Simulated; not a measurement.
H4AlClO (SMILES O.[AlH2][Cl]), singlet, at a GFN2-xTB geometry (such geometries of metal compounds can be far from the true shape), atoms displaced at random by about 0.03 Å a coordinate; R2SCAN/STO-3G, gradient run with an electronic-structure code.

Input for the program:
Input:
```yaml
crystal:
  periodic: [false, false, false]
  atoms:
    - {symbol: Al, position_ang: [0.78511012, -0.14396300, 0.05717814]}
    - {symbol: H, position_ang: [1.43620415, -0.72559271, 1.39262446]}
    - {symbol: H, position_ang: [1.80062527, 0.49417022, -0.92745626]}
    - {symbol: Cl, position_ang: [-1.01160226, -0.83826918, -0.61487774]}
    - {symbol: O, position_ang: [0.26313839, 1.53439136, 0.90057104]}
    - {symbol: H, position_ang: [-0.60739830, 1.93525928, 0.88915827]}
    - {symbol: H, position_ang: [0.87921783, 2.10687473, 1.25010792]}
basis:
  gaussian:
    orbitals: STO-3G
hamiltonian:
  xc: r2scan
output: {forces: true}
```

Question: What does the program print? Leave out banner, timings and long lists.

Answer: 
```
Functional definition: r2SCAN
315 factors; integrals over basis functions are off by at most 5.8e-5 eV
mean field evaluation 1: about -20985.5404 eV, gradient 2.3e1 eV
mean field evaluation 2: about -20986.4129 eV, gradient 1.6e1 eV
mean field evaluation 4: about -20987.3121 eV, gradient 2.0e-1 eV
mean field evaluation 8: about -20987.2820 eV, gradient 5.1e-4 eV
mean field -20987.28201628 eV, -771.2683884075 hartree, gradient 1.6e-5 eV, S^2 0.000000; 0 other end points of the search recorded, 0 dependent functions left out
the calculation of the forces begins
reference -20987.28202187 eV, -771.2683886131 hartree; 21, 21 occupied and 6, 6 virtual orbitals, 315 factors
Total energy: -20987.28202187 eV, -771.2683886131 hartree
Atom 0 at     0.785110    -0.143963     0.057178 Å, force     3.260084     1.477645     2.122836 eV/Å
Atom 1 at     1.436204    -0.725593     1.392624 Å, force    -0.931615     0.264274    -1.543986 eV/Å
Atom 2 at     1.800625     0.494170    -0.927456 Å, force    -0.875836    -0.606410     0.327267 eV/Å
Atom 3 at    -1.011602    -0.838269    -0.614878 Å, force    -1.299759    -0.379022    -0.427783 eV/Å
Atom 4 at     0.263138     1.534391     0.900571 Å, force    -2.149840    -6.230153    -2.980134 eV/Å
Atom 5 at    -0.607398     1.935259     0.889158 Å, force    -2.106617     1.258395     0.044007 eV/Å
Atom 6 at     0.879218     2.106875     1.250108 Å, force     4.103583     4.215270     2.457793 eV/Å
Dipole moment:     0.128825     1.103165     0.545776 e Å
```
